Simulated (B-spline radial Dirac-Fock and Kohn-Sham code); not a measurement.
**Internal conversion coefficients of At at 26.4 keV**

Z = 85 (astatine), transition energy 26.4 keV. Level of theory: a Dirac-Hartree-Slater potential of the neutral atom with a Latter tail (no hole, which puts coefficients of high multipoles low close above an edge), finite nucleus with surface currents; a B-spline atomic structure program. The K shell is not open to conversion at this energy. Subshells that would emit electrons below 1 keV are left out.

```
subshell  electron energy (keV)        E1      E3        M1        M4        M5
      L1                   8.91     0.627    1950      80.6  2.17e+06  2.08e+07
      L2                   9.61     0.904  150000      8.88     77600    858000
      L3                  12.19      1.20  162000     0.711  9.18e+07  2.75e+09
      M1                  22.08     0.160     832      19.0  2.30e+06  6.10e+07
      M2                  22.39     0.167   53400      2.27    121000  3.25e+06
      M3                  22.97     0.233   53000     0.180  4.32e+07  2.36e+09
      M4                  23.49    0.0565    6360    0.0226    539000  3.50e+07
      M5                  23.61    0.0698   10300    0.0123  1.01e+07  1.70e+09
      N1                  25.36    0.0430     257      5.02    796000  2.46e+07
      N2                  25.51    0.0411   14900     0.592     43400  1.36e+06
      N3                  25.66    0.0568   14400    0.0462  1.26e+07  7.69e+08
      N4                  25.87    0.0140    1810   0.00611    174000  1.23e+07
      N5                  25.89    0.0172    2950   0.00327  3.00e+06  5.42e+08
      N6                  26.19  0.000627    4.54  0.000107      5480  1.11e+06
      N7                  26.19  0.000761    3.23  8.61e-05      4500  7.56e+06
   total                             3.63  479000       119  1.70e+08  8.57e+09
```

**Question.** For a pure M5 transition, what fraction of decays emits a photon?

**Answer.** 1/(1 + α) = 1.17e-10 with the total α = 8.57e+09; the total includes the outer subshells that are not listed.

Values without a named source are computed, but for edge energies of neutral atoms, which are taken from tables.
